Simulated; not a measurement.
System: C$_{2}$HF$_{3}$, charge 0, singlet. C2HF3 (1,1,2-trifluoroethene, SMILES FC=C(F)F).
B3LYP-D3(BJ)/def2-TZVP minimum from the program:
```
C
F 1 1.3161
C 1 1.3210 2 125.22
F 1 1.3216 2 111.84 3 -180.00
F 3 1.3421 1 120.66 2 0.00
H 3 1.0779 1 123.25 2 -180.00
```
Charge 0, spin multiplicity 1.

Property: enthalpy of formation at 298 K (by atomisation, with harmonic B3LYP-D3(BJ) thermal terms and the atoms' measured values of the G2/97 table; no spin-orbit terms), in kcal/mol. UHF or UKS for unpaired electrons; spin-orbit terms are left out. CBS(X,Y): correlation extrapolated as X^-3, Hartree-Fock from the larger set. A bracket is a step between two methods taken in the basis named. The functionals are non-relativistic, so their misses hold any scalar relativity. Double hybrids freeze cores in their MP2 part. 'core' is core correlation in cc-pwCVTZ, 'X2C' scalar relativity in cc-pVTZ-DK, both at CCSD(T). Where a partner has so few electrons that a lower coupled-cluster level is exact, that level stands in.

Measured: -117.2 kcal/mol, -490.5 kJ/mol (CRC Handbook, as tabulated in the package chemicals); atomic spin-orbit terms, which the calculations lack, would raise the computed values.

Problem. How far off this value is PBE/def2-TZVPD, in which direction, and which of these levels come nearer: r2SCAN/def2-TZVPD, PBE0/def2-TZVPD, wB97M-V/def2-TZVPD, B2PLYP/def2-TZVPD, CCSD(T)/CBS(cc-pVTZ,cc-pVQZ) + core + X2C?

Solution. PBE gives -152.8 kcal/mol, 35.6 kcal/mol below it. Errors of the others: r2SCAN/def2-TZVPD -8.2; PBE0/def2-TZVPD -8.0; wB97M-V/def2-TZVPD -5.2; B2PLYP/def2-TZVPD 3.0; CCSD(T)/CBS(cc-pVTZ,cc-pVQZ) + core + X2C -2.8; CCSD(T)/CBS(cc-pVTZ,cc-pVQZ) + [CCSDT(Q) - CCSD(T)]/cc-pVDZ + core + X2C -3.8 kcal/mol. Nearer than PBE: r2SCAN/def2-TZVPD, PBE0/def2-TZVPD, wB97M-V/def2-TZVPD, B2PLYP/def2-TZVPD, CCSD(T)/CBS(cc-pVTZ,cc-pVQZ) + core + X2C, CCSD(T)/CBS(cc-pVTZ,cc-pVQZ) + [CCSDT(Q) - CCSD(T)]/cc-pVDZ + core + X2C. The highest level lies far from the tabulated value, which was not checked at its source: missing terms (atomic spin-orbit among them) or a fault of the table are possible.
